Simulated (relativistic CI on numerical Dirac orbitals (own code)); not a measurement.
**Calculated levels, Rg XXIV**

Method of calculation: Dirac-Coulomb-Breit CI, orbitals from a KLI potential per configuration, a model potential for QED, unscaled Slater integrals (own radial code, finite nucleus).

CI space (outside the closed core [Kr] 4d10 4f14 5p6 5d10): 5s²5f⁸6s², 5s²5f¹⁰, 5s²5f⁹6s, 5s²5f⁷6s²7s, 5s5f⁹6s², 5s5f¹⁰6s, 5f¹⁰6s². The list is cut by size and lacks configurations that can hold low levels.

The lowest level is 5s²5f⁸6s² ⁵G6, with 34 % of that term; Hund's rules for 5s²5f⁸6s² give ⁷F with J = 6, of which the calculation keeps J, while another term leads.

```csv
No.,Configuration,Term,J,E (cm⁻¹),%,Landé g,jj configuration (%)
1,5s²5f⁸6s²,⁵G,6,0.0,34,1.306,5f7/2^2 (75)
2,5s²5f⁸6s²,⁵D,4,7099.4,28,1.295,5f7/2^2 (83)
3,5s²5f⁸6s²,³P,2,23734.9,24,1.329,5f7/2^2 (74)
4,5s²5f⁸6s²,⁷F,5,34315.4,54,1.378,5f5/2^5 5f7/2^3 (78)
5,5s²5f⁸6s²,⁷F,3,40757.5,39,1.358,5f5/2^5 5f7/2^3 (81)
6,5s²5f⁸6s²,⁵D,0,41298.0,32,,5f7/2^2 (45)
7,5s²5f⁸6s²,⁷F,6,42789.8,31,1.134,5f5/2^5 5f7/2^3 (66)
8,5s²5f⁸6s²,⁷F,1,49861.1,41,1.359,5f5/2^5 5f7/2^3 (74)
9,5s²5f⁸6s²,³H,4,55353.3,22,1.105,5f5/2^5 5f7/2^3 (75)
10,5s²5f⁸6s²,⁵L,10,60880.3,39,1.111,5f5/2^5 5f7/2^3 (93)
11,5s²5f⁸6s²,³I,7,61521.8,25,1.109,5f5/2^5 5f7/2^3 (96)
12,5s²5f⁸6s²,⁵H,5,67869.4,20,1.113,5f5/2^5 5f7/2^3 (87)
13,5s²5f⁸6s²,³K,8,68560.4,31,1.105,5f5/2^5 5f7/2^3 (91)
14,5s²5f⁸6s²,⁵G,3,72030.7,20,0.954,5f5/2^5 5f7/2^3 (85)
15,5s²5f⁸6s²,⁵K,9,72162.5,26,1.113,5f5/2^5 5f7/2^3 (87)
16,5s²5f⁸6s²,³H,6,74929.1,25,1.076,5f5/2^5 5f7/2^3 (88)
17,5s²5f⁸6s²,⁵G,5,74947.9,22,1.142,5f5/2^5 5f7/2^3 (95)
18,5s²5f⁸6s²,³F,2,76902.8,35,0.819,5f5/2^5 5f7/2^3 (65)
19,5s²5f⁸6s²,⁷F,4,78318.4,45,1.360,5f5/2^4 5f7/2^4 (70)
20,5s²5f⁸6s²,³I,7,81288.0,28,1.088,5f5/2^5 5f7/2^3 (91)
21,5s²5f⁸6s²,⁷F,2,81592.4,30,1.273,5f5/2^4 5f7/2^4 (48)
22,5s²5f⁸6s²,⁵D,3,87548.3,31,1.337,5f5/2^5 5f7/2^3 (81)
23,5s²5f⁸6s²,⁵F,4,88807.1,25,1.260,5f5/2^5 5f7/2^3 (58)
24,5s²5f⁸6s²,³H,6,89096.4,19,1.096,5f5/2^5 5f7/2^3 (54)
25,5s²5f⁸6s²,⁵P,2,89838.4,19,1.431,5f5/2^5 5f7/2^3 (75)
26,5s²5f⁸6s²,³H,4,92635.5,34,0.913,5f5/2^5 5f7/2^3 (83)
27,5s²5f⁸6s²,³H,5,93522.7,24,1.142,5f5/2^4 5f7/2^4 (47)
28,5s²5f⁸6s²,⁷F,0,93981.7,46,,5f5/2^4 5f7/2^4 (65)
29,5s²5f⁸6s²,³K,8,94891.7,33,1.099,5f5/2^5 5f7/2^3 (82)
30,5s²5f⁸6s²,⁵G,6,96086.2,23,1.156,5f5/2^4 5f7/2^4 (53)
31,5s²5f⁸6s²,³P,2,98396.2,41,1.194,5f5/2^5 5f7/2^3 (50)
32,5s²5f⁸6s²,⁵F,1,100029.0,36,0.703,5f5/2^5 5f7/2^3 (68)
33,5s²5f⁸6s²,³G,5,102547.6,25,1.102,5f5/2^5 5f7/2^3 (57)
34,5s²5f⁸6s²,⁵H,7,102942.8,41,1.102,5f5/2^4 5f7/2^4 (93)
35,5s²5f⁸6s²,⁵L,8,108440.1,45,1.111,5f5/2^4 5f7/2^4 (90)
36,5s²5f⁸6s²,³I,7,108870.8,29,1.137,5f5/2^5 5f7/2^3 (80)
37,5s²5f⁸6s²,⁵L,10,108891.5,38,1.048,5f5/2^4 5f7/2^4 (91)
38,5s²5f⁸6s²,³P,0,109163.9,42,,5f5/2^5 5f7/2^3 (39)
39,5s²5f⁸6s²,⁵L,9,109229.9,49,1.102,5f5/2^4 5f7/2^4 (84)
40,5s²5f⁸6s²,³D,3,110103.9,23,1.193,5f5/2^4 5f7/2^4 (59)
41,5s²5f⁸6s²,⁵H,6,110397.3,37,1.102,5f5/2^4 5f7/2^4 (69)
42,5s²5f⁸6s²,⁵I,4,111124.5,25,0.996,5f5/2^4 5f7/2^4 (86)
43,5s²5f⁸6s²,³F,3,113438.7,32,1.030,5f5/2^5 5f7/2^3 (74)
44,5s²5f⁸6s²,⁵I,5,115621.3,22,1.052,5f5/2^4 5f7/2^4 (90)
45,5s²5f⁸6s²,⁵G,4,115828.1,19,1.084,5f5/2^4 5f7/2^4 (67)
```

Energies count from the lowest computed level. Filled j subshells are mostly left out of the jj labels.

The mean weight of the leading LS term, summed over parents, in these 45 levels is 31 %, and that of the leading jj configuration (from the same eigenvectors) 74 %, so jj coupling describes them better and the LS labels are nominal.

At this charge energies of transitions that change n are usually good to better than 1 %, and those within a shell (Δn = 0) to a few per cent. Terms inside the open d or f shell come out 10 to 20 % too wide with unscaled integrals.

LS names give the leading component of a level, which can be under half, so a name can repeat, a term be missing and a line seem to break the LS rules.

Time and hardware: the calculation behind this took 1.5 s of wall time on one thread (processor not recorded).
